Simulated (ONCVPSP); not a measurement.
# How hard is this No ONCV potential?

- Element: No (Z = 102)
- Generator: ONCVPSP 4.0.1
- Type: optimised norm-conserving Vanderbilt (ONCV)
- Functional: PBEsol
- Relativity: scalar-relativistic
- Frozen core: [Xe] 4f14 5d10
- Valence charge: 24
- Reference configuration: 5f14 6s2 6p6 6d0.5 7s1.5
- Partial waves: 6s+7s: rc 1.95 bohr, ncon 4, nbas 8, qcut 5.5 1/bohr, 2 projectors; 6p: rc 1.50 bohr, ncon 5, nbas 8, qcut 6.3 1/bohr, 3 projectors, debl 3.9 Ha; 6d: rc 4.00 bohr, ncon 4, nbas 9, qcut 3.7 1/bohr, 2 projectors, debl 3.5 Ha; 5f: rc 1.35 bohr, ncon 4, nbas 9, qcut 12.9 1/bohr, 1 projector
- Local potential: polynomial inside 0.95 bohr (lpopt 3, dvloc0 6 Ha)
- Core correction: none

For each optimised wave give the share of its norm inside rc, the residual kinetic energy above qcut (Ha) and the cutoffs (Ha) for errors of 10, 1, 0.1 and 0.01 mHa per electron.

| wave | norm inside rc | residual KE | 10 mHa | 1 mHa | 0.1 mHa | 0.01 mHa |
| --- | --- | --- | --- | --- | --- | --- |
| 6s | 0.958 | 6.5e-05 | 8.7 | 12.0 | 14.6 | 43.0 |
| 7s | 0.055 | 5.0e-05 | 4.3 | 11.1 | 14.2 | 30.9 |
| 6p | 0.500 | 1.8e-03 | 15.7 | 22.3 | 61.4 | 77.0 |
| p projector 2 | 0.074 | 3.2e-03 | 15.9 | 57.3 | 108.5 | 122.4 |
| p projector 3 | 0.061 | 1.3e-02 | 20.3 | 26.6 | 137.5 | 155.7 |
| 6d | 0.511 | 6.9e-07 | 3.1 | 4.3 | 5.2 | 6.0 |
| d projector 2 | 0.206 | 2.8e-04 | 5.8 | 7.0 | 17.2 | 26.2 |
| 5f | 0.783 | 2.5e-06 | 56.8 | 66.2 | 73.3 | 79.5 |

The occupied waves need 66 Ha and 73 Ha for 1 and 0.1 mHa. Note: ghosts flagged at negative energy: s at -53.6 eV, p at -263.0 eV; GHOST(+) flagged for d at 59.4 eV, p at 565.3 eV. A true bound ghost makes a file unfit for plane-wave use. 2 of 4 tests not solved or not reliable.

Cost: the ONCVPSP run behind this took 7.9 s on one thread (processor not recorded).
